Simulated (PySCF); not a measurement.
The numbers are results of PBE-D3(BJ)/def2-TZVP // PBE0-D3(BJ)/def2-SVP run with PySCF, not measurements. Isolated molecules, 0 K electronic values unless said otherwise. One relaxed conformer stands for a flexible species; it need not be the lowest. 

Reference species (SMILES): `C[O][Sn]([O]C)([O]C)[O]C` (neutral, multiplicity 1).

```json
{
 "S1 oscillator strength": "0.000",
 "LUMO": "-2.65 eV",
 "HOMO": "-6.34 eV"
}
```

Changed species: `C[O][Sn]([SH])([O]C)[O]C` (1 of 4 OCH3 replaced by SH; the reference has 0 of 4 OCH3 replaced by SH).

### Question
Predict the effect on the S1 oscillator strength, LUMO and HOMO.

### Answer
the S1 oscillator strength is nearly the same; the LUMO falls by 0.05 eV, to -2.70 eV; the HOMO is nearly the same.
